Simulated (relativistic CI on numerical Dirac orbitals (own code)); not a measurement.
# Energy levels of Fr LXXX

These numbers are calculated, not measured: Dirac-Coulomb-Breit CI, orbitals from a KLI potential per configuration, QED by a radiative potential, unscaled Slater integrals (own radial code, finite nucleus).

CI space (outside the closed core 1s2): 2s²2p⁴, 2s2p⁵, 2p⁶, 2s²2p³3s, 2p⁵3s, 2s²2p³3p, 2p⁵3p, 2s²2p³3d, 2p⁵3d, 2s2p⁴3s, 2s2p⁴3p, 2s2p⁴3d, 2s²2p³4s, 2s²2p³4p, 2s²2p³4d, 2s²2p³4f, 2s²2p²3s², 2s²2p²3s3p, 2s²2p³5s, 2s²2p²3s3d, 2s²2p³5p, 2s²2p²3p², 2s2p⁴4s, 2s²2p³5d, 2s²2p³5f, 2s²2p³5g, 2s2p⁴4p, 2s²2p²3p3d, 2s2p⁴4d, 2s2p⁴4f, 2s2p³3s², 2s²2p²3d², 2s2p³3s3p, 2s2p³3s3d, 2s2p³3p², 2s2p³3p3d. Levels of other configurations are missing.

```csv
No.,Configuration,Term,J,E (Ry),%,Next component (%),Lifetime (s)
41,2s2p⁴3s,³S,1,1140.96,65,20 ⁵P,3.05e-15
42,2s2p⁴3s,¹P,1,1141.71,35,34 ³D,1.52e-15
43,2s2p⁴3s,³P,2,1142.43,58,19 ¹D,5.20e-15
44,2s2p⁴3p,³D°,3,1143.06,41,23 ⁵D°,9.49e-16
45,2s2p⁴3p,⁵P°,2,1143.07,29,26 ³P°,2.28e-15
46,2s2p⁴3s,¹S,0,1144.58,65,34 ³P,3.18e-15
47,2s2p⁴3p,³P°,1,1152.95,50,24 ¹P°,9.09e-16
48,2s2p⁴3p,³P°,1,1153.07,33,22 ³D°,8.53e-16
49,2s2p⁴3p,³P°,0,1153.07,77,20 ⁵D°,1.67e-14
50,2s2p⁴3p,³D°,2,1153.17,30,26 ³F°,1.35e-15
51,2s²2p³3p,⁵P,3,1172.22,55,23 ³F,8.84e-14
52,2s²2p³3p,³P,0,1172.29,100,,7.84e-14
53,2s²2p³3p,³P,2,1172.45,39,30 ³D,7.98e-14
54,2s²2p³3p,¹P,1,1173.52,52,26 ³D,7.47e-14
55,2s²2p³3p,³F,4,1173.81,100,,7.76e-14
56,2s²2p³3p,³D,3,1173.87,71,26 ¹F,8.61e-14
57,2s²2p³3p,³P,1,1177.44,78,11 ¹P,6.21e-14
58,2s²2p³3p,¹D,2,1178.27,51,31 ³P,6.00e-14
59,2s²2p³3p,³P,1,1180.37,52,27 ³S,9.99e-14
60,2s²2p³3p,³D,2,1180.43,42,37 ¹D,7.73e-14
61,2s²2p³3d,⁵D°,1,1183.73,48,37 ³D°,2.12e-15
62,2s²2p³3d,³F°,2,1183.81,41,36 ⁵D°,2.76e-15
63,2s²2p³3d,⁵D°,0,1183.95,55,24 ³P°,1.21e-15
64,2s²2p³3d,³G°,3,1184.19,42,26 ³D°,1.45e-15
65,2s²2p³3d,³G°,4,1185.12,50,39 ¹G°,1.85e-13
66,2s²2p³3d,³F°,3,1186.54,39,29 ³D°,3.05e-16
67,2s²2p³3d,³D°,2,1186.83,40,30 ³P°,2.78e-16
68,2s²2p³3d,³P°,1,1187.36,47,32 ³S°,2.39e-16
69,2s²2p³3d,³F°,2,1190.50,71,19 ¹D°,5.76e-15
70,2s²2p³3d,³D°,1,1192.45,49,33 ¹P°,2.65e-16
71,2s²2p³3d,⁵D°,4,1198.00,54,22 ³G°,9.88e-13
72,2s²2p³3d,³D°,3,1198.27,50,28 ⁵D°,1.71e-14
73,2s²2p³3d,³F°,4,1199.78,75,24 ¹G°,9.93e-13
74,2s²2p³3d,³G°,5,1199.88,100,,3.09e-12
75,2s²2p³3d,³D°,1,1200.11,52,21 ³P°,5.67e-16
76,2s²2p³3d,¹S°,0,1200.96,56,43 ³P°,6.53e-16
77,2s²2p³3d,³D°,2,1201.75,65,14 ⁵D°,2.68e-16
78,2s²2p³3d,³S°,1,1202.72,41,36 ¹P°,2.54e-16
79,2s²2p³3d,¹F°,3,1203.06,49,38 ³D°,3.00e-16
80,2s²2p³3d,¹D°,2,1203.27,52,38 ³P°,2.58e-16
81,2s²2p³3d,³P°,2,1206.08,47,35 ³D°,4.73e-16
82,2s2p⁴3p,⁵D°,4,1206.33,67,31 ³F°,4.22e-14
83,2s²2p³3d,³F°,3,1206.36,42,32 ¹F°,5.18e-16
84,2s2p⁴3p,³D°,3,1206.59,46,35 ⁵P°,1.70e-15
85,2s2p⁴3p,³S°,1,1207.56,36,35 ³P°,1.30e-15
```

Energies count from the lowest computed level; ° marks odd parity; lifetimes are radiative, by E1, M1, E2, M2 decay to levels of this space only.

The mean weight of the leading LS term, summed over parents, in these 45 levels is 54 %, and that of the leading jj configuration (from the same eigenvectors) 99 %, so jj coupling describes them better and the LS labels are nominal.

At this charge energies of transitions that change n are usually good to better than 1 %, and those within a shell (Δn = 0) to a few per cent.

LS names give the leading component of a level, which can be under half, so a name can repeat, a term be missing and a line seem to break the LS rules.

Run time: the run behind this needed 5 s (wall time) on one thread (processor not recorded).
